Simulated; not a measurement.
All-electron atom: Es2+ in [Rn] 5f11.

Calculated with a radial shooting solver on a logarithmic mesh with Libxc functionals: Dirac Kohn-Sham, PW91, spin-unpolarised, spherical densities, finite nucleus; open shells fill j = l - 1/2 first; Fermi nuclear charge, rms radius 5.85 fm (estimated from 0.836 A^(1/3) + 0.57 fm).

Energy parts (Ry):
total: -67943.0903
kinetic: 86830.0978
electron-nucleus: -178652.6501
Hartree: 24984.0641
exchange-correlation: -1104.6021

Orbitals (lengths in bohr, moments of r in powers of bohr):
| orbital | occ. | eigenvalue (Ry) | <r^4> |
|---|---|---|---|
| 1s1/2 | 2 | -10187.67 | 1.315e-07 |
| 2s1/2 | 2 | -1958.627 | 0.00001713 |
| 2p1/2 | 2 | -1896.473 | 9.520e-06 |
| 2p3/2 | 4 | -1488.541 | 0.00002059 |
| 3s1/2 | 2 | -506.4352 | 0.0006080 |
| 3p1/2 | 2 | -477.3638 | 0.0005066 |
| 3p3/2 | 4 | -381.5797 | 0.0008866 |
| 3d3/2 | 4 | -335.6189 | 0.0005500 |
| 3d5/2 | 6 | -317.0701 | 0.0006420 |
| 4s1/2 | 2 | -135.0330 | 0.01190 |
| 4p1/2 | 2 | -121.4963 | 0.01185 |
| 4p3/2 | 4 | -95.61395 | 0.01947 |
| 4d3/2 | 4 | -74.16489 | 0.01956 |
| 4d5/2 | 6 | -69.54371 | 0.02231 |
| 4f5/2 | 6 | -41.27963 | 0.02106 |
| 4f7/2 | 8 | -40.00452 | 0.02241 |
| 5s1/2 | 2 | -31.62874 | 0.1961 |
| 5p1/2 | 2 | -26.06112 | 0.2271 |
| 5p3/2 | 4 | -19.42075 | 0.3787 |
| 5d3/2 | 4 | -11.25488 | 0.5917 |
| 5d5/2 | 6 | -10.27090 | 0.6884 |
| 5f5/2 | 6 | -1.45326 | 5.605 |
| 5f7/2 | 5 | -1.32180 | 6.830 |
| 6s1/2 | 2 | -5.29954 | 4.877 |
| 6p1/2 | 2 | -3.65657 | 7.925 |
| 6p3/2 | 4 | -2.64107 | 16.18 |

The highest occupied level is 5f7/2 at -17.984 eV. The density falls to 0.001 e/bohr^3 at r = 3.56 bohr. The electron density at the nucleus is 1.12e+07 e/bohr^3. Summed over all electrons, <r^2> = 53.43 bohr^2, which gives a Langevin (diamagnetic) susceptibility term of -42.3 x 10^-6 cm^3/mol. For comparison, the ionisation energy in NIST's Atomic Spectra Database is 22.7 eV (semi-empirical). In exact Kohn-Sham theory the highest level is minus the ionisation energy, but local and semilocal functionals leave it too shallow, through self-interaction and a potential that decays too fast; potentials with the right tail come closer.

Beside tabulated values, note that spin-unpolarised runs miss the spin-polarisation part of the exchange energy of open shells.

The calculation behind this took 0.28 s of wall time on one thread (processor not recorded).
